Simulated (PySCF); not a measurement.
## Spin states and ions at one geometry of Tl(CH3)2I

PySCF 2.14.0, RKS PBE0, Tl def2-SVP with ECP60, C def2-SVP, H def2-SVP, I def2-SVP with ECP28; non-relativistic Hamiltonian with scalar-relativistic core potentials where named; density fitting; no spin-orbit coupling; singlets restricted, open shells unrestricted. The geometry is relaxed for charge 0, singlet, vacuum:

```xyz
10

Tl    0.6354    1.1011   -0.3401
C     2.7420    0.5401   -0.4299
H     3.0776    0.6241   -1.4730
H     3.3330    1.2148    0.2037
H     2.8253   -0.4973   -0.0856
C    -0.9045    2.6443   -0.4300
H    -0.9997    2.9768   -1.4730
H    -1.8444    2.1972   -0.0857
H    -0.6161    3.4935    0.2037
I    -0.7631   -1.3225    0.0612
```

Energies count from the relaxed state; an electron taken off or put on is at rest in vacuum. Charges and spins are Mulliken's.

Q: Order these states by energy, lowest first.
A. charge +1, doublet, vacuum
B. charge 0, singlet, vacuum
C. charge -1, doublet, vacuum
D. charge 0, triplet, vacuum

A: B (0.00 eV), C (0.15 eV), D (4.24 eV), A (8.55 eV).

Q: How do charge and spin on the first atom follow?

A: 
```csv
state,spin squared,charge on Tl1 (e),spin on Tl1 (e),dipole about the centre of mass (D)
"charge 0, singlet, vacuum",0.00,0.42,0.00,5.09
"charge 0, triplet, vacuum",2.00,-0.16,1.03,0.27
"charge +1, doublet, vacuum",0.75,0.50,-0.03,1.96
"charge -1, doublet, vacuum",0.75,-0.25,1.07,2.36
```

With an electron taken off (doublet) the charges change, summed by element, by Tl +0.08 e, C +0.06 e, H +0.24 e, I +0.62 e. The vertical ionisation energy is 8.55 eV, against −ε(HOMO) = 6.49 eV of the relaxed state. The level lies 2.1 eV too high, as is usual for semilocal functionals and global hybrids, which keep a self-interaction error.

With an electron put on (doublet) the charges change, summed by element, by Tl -0.66 e, C +0.07 e, H -0.24 e, I -0.17 e. The vertical electron affinity is -0.15 eV, against −ε(LUMO) = 1.38 eV of the relaxed state. The basis has no diffuse functions, which an added electron needs. The added electron's level lies above zero.

Open shells may have lower solutions than those found.

No frequency check is given that shows the relaxed geometry to be a minimum.

Timing: 6 timed runs behind this (inputs of 10 atoms) needed 5.4 s to 3 min of wall time each (median 17 s), on 2 threads of Arm Neoverse V1. The hosts were shared, so the times are rough.
